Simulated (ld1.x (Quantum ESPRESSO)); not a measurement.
LDA (PZ) ultrasoft dataset for Li (Z = 3), non-relativistic all-electron reference.

- Element: lithium (Li)
- Generator: ld1.x (Quantum ESPRESSO) 7.5
- Type: ultrasoft
- Functional: LDA (PZ)
- Relativity: non-relativistic
- Frozen core: none
- Valence charge: 3
- Reference configuration: 1s2 2s1 2p0
- Partial waves: 1s (bound): rcut 0.95, rcutus 1.15 bohr; 2s (bound): rcut 0.95, rcutus 1.15 bohr; 2p (bound, empty): rcut 4.00, rcutus 4.65 bohr; 2p channel at 0.3 Ry: rcut 4.00, rcutus 4.65 bohr; 3d channel at 0.4 Ry: rcut 3.20, rcutus 4.10 bohr; 3d channel at 0.95 Ry: rcut 3.20, rcutus 4.10 bohr
- Local potential: all-electron potential smoothed inside 3.45 bohr (lloc = -2)
- Core correction: none
- Augmentation charge: PSQ, inside the norm-conserving radii

Task: Does the generator finish with these settings?

Result: Yes, a potential is produced and its reference levels are reproduced.

Task: Estimate the cutoffs (Ry, on a coarse ladder) from which the occupation-weighted sum of valence levels, in a spherical-Bessel basis at the reference potential, stays within 10 and 1 mRy of its value at 400 Ry.

Result: 45 Ry and 70 Ry.

Task: Does the potential have ghost states?

Result: No extra level below or beside the all-electron valence levels (s, p, d, f tested).

Task: Is the overlap operator S = 1 + Σ q|β⟩⟨β| positive definite (Bessel basis up to 400 Ry)?

Result: Yes: its lowest eigenvalue is 0.37 (s channel).

Task: Which valence shell sets the plane-wave cutoff?

Result: 2s: its level needs 70 Ry to come within 1 mRy, against 40 Ry for 1s.

6 of 6 tests not solved or not reliable. Not counted: 1s2 2s1 2p0 (spin-polarised) (solver errors, printed error -90.9 eV); 1s2 2s0.5 2p0 (spin-polarised) (solver errors, printed error -81.0 eV); 1s2 2s0.5 2p0 (solver errors, printed error -80.9 eV); 3 more.

The calculation behind this took 2.5 s (wall time) on one thread (processor not recorded).
